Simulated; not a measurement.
Species: Rg. Configuration: [Rn] 5f14 6d8 7s1 7p2 (a chosen configuration; the ground configuration is not known). Calculated with a radial shooting solver on a logarithmic mesh with Libxc functionals: Dirac Kohn-Sham, PBE, spin-unpolarised, spherical densities, point nucleus; open shells fill j = l - 1/2 first.

Normalised radial functions P(r) = r R(r) (large component), r in bohr:

r,6p3/2,6d3/2,7p1/2
0.001036,0.0032,0.0001,0.0129
0.001226,0.0042,0.0001,0.0145
0.001438,0.0056,0.0002,0.0162
0.001702,0.0075,0.0003,0.0183
0.002013,0.0100,0.0004,0.0208
0.002381,0.0134,0.0005,0.0235
0.002817,0.0177,0.0008,0.0267
0.003305,0.0231,0.0011,0.0302
0.00391,0.0303,0.0015,0.0344
0.004625,0.0395,0.0022,0.0390
0.005471,0.0511,0.0032,0.0442
0.006421,0.0646,0.0046,0.0495
0.007595,0.0819,0.0067,0.0554
0.008985,0.1023,0.0097,0.0613
0.01063,0.1256,0.0140,0.0667
0.01257,0.1511,0.0201,0.0710
0.01475,0.1759,0.0282,0.0731
0.01745,0.1998,0.0398,0.0722
0.02065,0.2175,0.0553,0.0666
0.02442,0.2236,0.0755,0.0550
0.02866,0.2127,0.0993,0.0374
0.0339,0.1776,0.1286,0.0119
0.04011,0.1140,0.1605,-0.0194
0.04744,0.0222,0.1909,-0.0527
0.05612,-0.0889,0.2131,-0.0817
0.06586,-0.1949,0.2184,-0.0976
0.07791,-0.2779,0.1973,-0.0934
0.09216,-0.2983,0.1404,-0.0624
0.109,-0.2293,0.0462,-0.0065
0.1279,-0.0784,-0.0690,0.0582
0.1513,0.1347,-0.1919,0.1153
0.179,0.3294,-0.2786,0.1345
0.2118,0.4123,-0.2880,0.0970
0.2505,0.3165,-0.1956,0.0068
0.294,0.0637,-0.0221,-0.0979
0.3478,-0.2771,0.1992,-0.1769
0.4114,-0.5373,0.3787,-0.1770
0.4866,-0.5695,0.4342,-0.0832
0.5711,-0.3399,0.3324,0.0638
0.6756,0.1003,0.0814,0.2135
0.7991,0.5821,-0.2463,0.2892
0.9453,0.9386,-0.5589,0.2515
1.118,1.0760,-0.7810,0.1054
1.312,1.0060,-0.8743,-0.0956
1.552,0.7944,-0.8520,-0.3160
1.836,0.5383,-0.7396,-0.4955
2.172,0.3142,-0.5814,-0.6034
2.549,0.1630,-0.4243,-0.6322
3.016,0.0695,-0.2787,-0.5945
3.567,0.0246,-0.1662,-0.5075
4.22,0.0070,-0.0892,-0.3960
4.992,0.0016,-0.0425,-0.2827
5.858,0.0003,-0.0185,-0.1879
6.929,0.0000,-0.0066,-0.1101
8.197,0.0000,-0.0020,-0.0568
9.697,0.0000,-0.0005,-0.0253
11.38,0.0000,-0.0001,-0.0100
13.46,0.0000,0.0000,-0.0031
15.92,0.0000,0.0000,-0.0008

6p3/2: eigenvalue -53.143 eV, 4 radial nodes at r = 0.0491, 0.136, 0.304, 0.653 bohr, <r> = 1.26 bohr, 90 % of the charge inside 1.80 bohr. 6d3/2: eigenvalue -12.266 eV, 3 radial nodes at r = 0.117, 0.299, 0.706 bohr, <r> = 1.68 bohr, 90 % of the charge inside 2.54 bohr. 7p1/2: eigenvalue -4.177 eV, 5 radial nodes at r = 0.0363, 0.111, 0.253, 0.535, 1.22 bohr, <r> = 3.15 bohr, 90 % of the charge inside 4.79 bohr.

The run behind this needed 0.2 s of wall time on one thread (processor not recorded).
